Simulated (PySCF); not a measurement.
# How methods differ on the ionisation energy of Po⁺

Po⁺ [Xe] 4f14 5d10 6s2 6p3 (4S) → Po²⁺ [Xe] 4f14 5d10 6s2 6p2 (3P), as a difference of total energies. Calculation: PySCF 2.14, in aug-cc-pwCVTZ-PP with ECP60MDF; a scalar-relativistic core potential. Correlated levels: valence: 5s2 5p6 5d10 frozen; valence and next inner shell: nothing frozen outside the core potential. The calculations carry no spin-orbit coupling.

| method | ionisation energy (eV) |
| --- | --- |
| UHF | 17.457 |
| LDA | 18.027 |
| PBE | 17.824 |
| PBE0 | 17.926 |
| r2SCAN | 18.061 |
| TPSS | 17.802 |
| PW91 | 17.896 |
| BHandHLYP | 17.789 |
| M06-L | 17.374 |
| MP2 (valence) | 17.826 |
| SCS-MP2 (valence) | 17.713 |
| MP2 (valence and next inner shell) | 18.080 |
| SCS-MP2 (valence and next inner shell) | 17.889 |

Problem. How much does correlation contribute at MP2 (valence and next inner shell)?

Solution. 18.080 − (17.457) = 0.623 eV, measured against UHF.

Spin-orbit coupling is strong in these open shells (close to jj coupling). The scalar numbers leave it out and a first-order estimate fails, so it can dominate the gap to the real levels.

Errors of the correlated levels include the incompleteness of this basis and the frozen core.

For comparison: 19.3 ± 1.7 eV (semi-empirical (NIST evaluation); NIST Atomic Spectra Database, ionization energies).
